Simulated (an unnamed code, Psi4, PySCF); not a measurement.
C4H11O2Sn (SMILES CCC[CH2][Sn]([OH])[OH]), doublet, at a GFN2-xTB geometry (such geometries of metal compounds can be far from the true shape) (the spin is typed, not shown lowest) (all electrons, no relativity). Base run: WB97X/STO-3G (PySCF).

PySCF was given this input:
```python
from pyscf import gto, scf, dft

mol = gto.M(
    atom='''
Sn    0.15498834    0.58668130    1.09221065
C    -0.18159615   -0.28103511   -1.30622943
C     0.79056007   -1.35186222   -1.65870720
C     0.40734802   -2.05320072   -2.98037972
C     0.50481408   -1.12829693   -4.18578975
H    -1.20481235   -0.61130894   -1.17630138
H    -0.09774279    0.64468135   -1.85913199
H     1.79812903   -0.94273068   -1.76154653
H     0.80303779   -2.11729564   -0.87756553
H     1.08105954   -2.90166149   -3.11974155
H    -0.60919303   -2.44089245   -2.89492110
H     1.50073134   -0.69643982   -4.25832705
H    -0.21856745   -0.32045357   -4.11564389
H     0.30667585   -1.68418088   -5.09945805
O    -1.28350230    2.05105287    1.12084977
H    -2.01994372    1.90244478    1.71076029
O    -0.92167345   -0.76094089    2.26361104
H    -0.57414180   -1.60075401    2.55229480
''',
    basis='sto-3g',
    spin=1,
    verbose=4,
)

mf = dft.UKS(mol)
mf.xc = 'wb97x'
mf.kernel()
```

The same geometry, method and basis name were run in the unnamed code and Psi4 and PySCF, at each program's defaults and at the settings that a row names. The base is PySCF at its defaults. Differences at the defaults can come from grids, fitting, cores and function types together. The rows with settings made alike still differ; the cause (another SCF solution, basis table, core potential or functional code) wasn't traced.

```json
[
 {"code and settings": "PySCF, defaults (exact integrals, its default grid, spherical functions)", "ΔE vs base (mEh)": "0.000", "basis functions": "68", "E (Eh)": "-6270.88635", "SCF cycles": "16", "dipole (D)": "1.79"},
 {"code and settings": "unnamed code, defaults (factorised integrals, its default grid, spherical functions)", "ΔE vs base (mEh)": "0.210", "basis functions": "68", "E (Eh)": "-6270.88614", "SCF cycles": "-", "dipole (D)": "-"},
 {"code and settings": "PySCF, fine grid", "ΔE vs base (mEh)": "-0.009", "basis functions": "68", "E (Eh)": "-6270.88636", "SCF cycles": "16", "dipole (D)": "1.79"},
 {"code and settings": "Psi4, exact integrals, spherical functions, fine grid", "ΔE vs base (mEh)": "1.340", "basis functions": "68", "E (Eh)": "-6270.88501", "SCF cycles": "18", "dipole (D)": "1.79"},
 {"code and settings": "unnamed code, high accuracy", "ΔE vs base (mEh)": "0.206", "basis functions": "68", "E (Eh)": "-6270.88614", "SCF cycles": "-", "dipole (D)": "-"}
]
```

Open shells are given as the SCF converged; they aren't shown to be the lowest states, and a large step between rows can be another state.
